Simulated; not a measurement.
Input file for `CC(C)O[SiH2]Cl`:

```yaml
crystal:
  periodic: [false, false, false]
  atoms:
    - {symbol: C, position_ang: [-0.051830, -0.792050, -1.644115]}
    - {symbol: C, position_ang: [0.091994, -0.419676, -0.185818]}
    - {symbol: C, position_ang: [-0.728275, -1.302066, 0.729433]}
    - {symbol: O, position_ang: [-0.336075, 0.936818, -0.030350]}
    - {symbol: Si, position_ang: [0.530308, 2.088566, 0.716759]}
    - {symbol: Cl, position_ang: [0.707564, 1.721219, 2.736625]}
    - {symbol: H, position_ang: [0.555492, -0.138759, -2.273160]}
    - {symbol: H, position_ang: [0.265262, -1.824188, -1.808910]}
    - {symbol: H, position_ang: [-1.095272, -0.695414, -1.953192]}
    - {symbol: H, position_ang: [1.151810, -0.495827, 0.098938]}
    - {symbol: H, position_ang: [-0.421229, -2.345634, 0.629157]}
    - {symbol: H, position_ang: [-1.787288, -1.225227, 0.471997]}
    - {symbol: H, position_ang: [-0.603299, -1.002513, 1.771040]}
    - {symbol: H, position_ang: [-0.198126, 3.358956, 0.542296]}
    - {symbol: H, position_ang: [1.918953, 2.135795, 0.199282]}
basis:
  gaussian: {orbitals: def2-TZVPP}
correlation: {method: ccsd_t}
```

```sh
$ dft run in.yaml --threads 2 --pin off --events-out ev --progress --plain --max-ram 32768MiB --backend cuda --devices 0, --max-vram 18GiB
```

Output of the program, abridged:

```
Functional definition: HF
1949 factors; integrals over basis functions are off by at most 1.0e-3 eV
mean field evaluation 1: about -25637.5646 eV, gradient 4.3e1 eV
mean field evaluation 2: about -25637.9164 eV, gradient 4.3e1 eV
mean field evaluation 4: about -25642.4469 eV, gradient 5.5e0 eV
mean field evaluation 8: about -25642.5347 eV, gradient 2.9e-1 eV
mean field -25642.53504796 eV, -942.3457818778 hartree, gradient 3.7e-6 eV, S^2 0.000000; 0 other end points of the search recorded, 0 dependent functions left out
14 core orbitals not correlated: weight in the atoms' cores, before any rotation towards them, 1.000 or more for the frozen orbitals, at most 0.000 for the correlated occupied ones
reference -25642.53504796 eV, -942.3457818778 hartree; 19, 19 occupied and 301, 301 virtual orbitals, 1949 factors
second order -29.18788522 eV of doubles, -0.00000000 eV of singles
cycle   1  -30.11572268 eV  change   -9.3e-1 eV  update   1.1e-1
cycle   2  -30.81094650 eV  change   -7.0e-1 eV  update   3.1e-2
cycle   3  -30.95441650 eV  change   -1.4e-1 eV  update   1.5e-2
cycle   4  -30.94510467 eV  change    9.3e-3 eV  update   3.3e-3
cycle   5  -30.94391805 eV  change    1.2e-3 eV  update   1.5e-3
cycle   6  -30.94443234 eV  change   -5.1e-4 eV  update   4.4e-4
cycle   7  -30.94422954 eV  change    2.0e-4 eV  update   1.8e-4
cycle   8  -30.94420283 eV  change    2.7e-5 eV  update   5.2e-5
cycle   9  -30.94421797 eV  change   -1.5e-5 eV  update   1.8e-5
perturbative correction -1.20089049 eV, -0.0441319117 hartree
Total energy: -25674.68015642 eV, -943.5270928253 hartree
```

It took 20 s on 2 threads of an AMD EPYC 7R13 on a shared host and a share of an NVIDIA H100 80 GB, with 0.85 GiB of host memory at the peak.

The correlation energy is -32.145 eV, 3.7 % of it from (T); the T1 diagnostic reads 0.0102.
